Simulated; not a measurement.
Species: the berkelium ion Bk+. Configuration: [Rn] 5f9 7s1 (the NIST ground configuration).

Calculated with a radial shooting solver on a logarithmic mesh with Libxc functionals: scalar-relativistic Kohn-Sham, PBE, spin-polarised, spherical densities, finite nucleus; open shells are filled with parallel spins first (spin-orbit coupling, left out, can overturn this in heavy ions); Fermi nuclear charge, rms radius 5.82 fm (estimated from 0.836 A^(1/3) + 0.57 fm); hard spherical wall at 10 bohr.

Energy parts (eV):
total: -872071.01
kinetic: 1048745.95
electron-nucleus: -2228332.46
Hartree: 321660.95
exchange-correlation: -14145.46

Orbitals (lengths in bohr, moments of r in powers of bohr; <r^-3> diverges for s and p1/2; r(90%) holds 90 % of the orbital's charge):
orbital  occ.  eigenvalue (eV)  <r^-3>  r(90%)      <r^2>   <1/r>
1s up       1        -132064.4       -  0.0235  0.0002247   135.3
1s down     1        -132064.4       -  0.0235  0.0002247   135.3
2s up       1        -25213.13       -  0.0828   0.003332   31.93
2s down     1        -25213.11       -  0.0828   0.003332   31.93
2p up       3        -20546.73   59690  0.0819   0.003069   25.86
2p down     3        -20546.71   59690  0.0819   0.003069   25.86
3s up       1        -6477.807       -   0.201    0.02136   11.71
3s down     1        -6477.210       -   0.201    0.02136   11.71
3p up       3        -5198.067   14780   0.212    0.02340   10.02
3p down     3        -5197.436   14790   0.212    0.02340   10.02
3d up       5        -4174.314    1561   0.200    0.01958   9.236
3d down     5        -4173.819    1561   0.200    0.01958   9.237
4s up       1        -1704.684       -   0.420    0.09741   5.128
4s down     1        -1704.301       -   0.420    0.09743   5.128
4p up       3        -1287.362    3999   0.460     0.1153   4.448
4p down     3        -1287.045    3998   0.460     0.1153   4.448
4d up       5        -897.7990   389.0   0.487     0.1250   4.016
4d down     5        -897.4455   388.9   0.487     0.1250   4.016
4f up       7        -496.4707   88.89   0.495     0.1203   3.677
4f down     7        -495.9014   88.88   0.494     0.1202   3.677
5s up       1        -391.7338       -   0.848     0.4048   2.351
5s down     1        -389.8894       -   0.846     0.4034   2.357
5p up       3        -259.6900   999.4   0.966     0.5194   2.010
5p down     3        -257.2963    1006   0.964     0.5172   2.016
5d up       5        -128.9546   80.78    1.15     0.7089   1.682
5d down     5        -126.0904   81.46    1.15     0.7063   1.687
6s up       1         -61.8662       -    1.89      1.967  0.9984
6s down     1         -59.1533       -    1.90      1.995  0.9901
6p up       3         -31.0864   151.4    2.43      3.164  0.7718
6p down     3         -29.0192   145.5    2.46      3.240  0.7610
5f up       7         -11.1882   8.873    1.99      1.871   1.103
7s up       1          -9.6355       -    5.17      14.28  0.3483
7s down     0          -8.4750       -    5.20      14.50  0.3450
5f down     2          -8.3613   8.637    2.08      2.023   1.084
6d up       0          -7.0078   4.262    4.65      10.37  0.4303
6d down     0          -5.7396   3.917    4.75      10.83  0.4191
7p up       0          -5.2847   14.48    6.71      24.59  0.2583
7p down     0          -4.1663   14.54    6.74      24.74  0.2581
6f up       0           0.2430  0.1546    7.94      38.24  0.1892
6f down     0           1.3282  0.1932    8.00      38.81  0.1912

The highest occupied level is 5f down at -8.361 eV. The configuration is held as typed, so some empty levels lie below it. Summed over all electrons, <r^2> = 69.82 bohr^2, which gives a Langevin (diamagnetic) susceptibility term of -55.3 x 10^-6 cm^3/mol. The electron density at the nucleus is 1.055e+07 e/bohr^3 (large components only). The pressure on the wall is 0.00623 GPa. The density falls to 0.001 e/bohr^3 at r = 4.43 bohr. Spin moment in Bohr magnetons: 6.

The calculation behind this took 0.35 s on one thread (processor not recorded).
